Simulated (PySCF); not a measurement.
CH7BO2Si. Atoms are numbered in the order given.

```xyz
12

B      0.6440    -0.0339     0.0000
O      1.9689     0.2861     0.0000
H      2.1342     1.2352     0.0000
O      0.3681    -1.3599     0.0000
C     -0.9153    -1.9339     0.0000
H     -1.0368    -2.5682    -0.8930
H     -1.0368    -2.5682     0.8930
H     -1.7220    -1.1793     0.0000
Si    -0.8020     1.4259     0.0000
H     -1.6892     1.3515     1.2025
H     -1.6892     1.3515    -1.2025
H     -0.1556     2.7777     0.0000
```
Charge 0, spin multiplicity 1.

Geometry: B3LYP-D3(BJ)/def2-SVP. The structure was generated by enumeration, and PubChem lists no compound with its InChIKey, so it may never have been made. One conformer was computed; it need not be the lowest.

Level of theory: PySCF with CAM-B3LYP/def2-TZVP.

ESP charges are fitted to the potential on shells at 1.4 to 2.0 van der Waals radii. Atomic charges (e):

```tsv
atom	meta-Löwdin	Löwdin	ESP fit	IAO
B1	0.27	[?]	0.52	0.29
O2	-0.50	[?]	-0.68	-0.54
H3	0.36	[?]	0.43	0.37
O4	-0.37	0.35	-0.25	-0.39
C5	-0.10	[?]	-0.30	-0.17
H6	0.12	0.11	0.15	0.15
H7	0.12	0.11	0.15	0.15
H8	0.10	0.11	0.11	0.12
Si9	0.27	0.27	0.02	0.38
H10	-0.09	-0.03	-0.04	-0.12
H11	-0.09	-0.03	-0.04	-0.12
H12	-0.10	-0.03	-0.07	-0.12
```

Q: Some entries are withheld; supply them. (The exact figures need the calculation; the answer reports its results.)

A: 
- B1, Löwdin: -0.97
- O2, Löwdin: 0.19
- H3, Löwdin: 0.21
- C5, Löwdin: -0.31

Computed Mayer and Wiberg (Löwdin basis) orders of the bonds:
```tsv
bond	Mayer	Wiberg
B1–O2	1.33	2.01
O2–H3	0.88	0.95
B1–O4	1.28	1.89
O4–C5	0.91	1.42
C5–H6	0.97	0.94
C5–H7	0.97	0.94
C5–H8	0.97	0.91
B1–Si9	0.94	1.09
Si9–H10	0.96	0.94
Si9–H11	0.96	0.94
Si9–H12	0.96	0.94
```
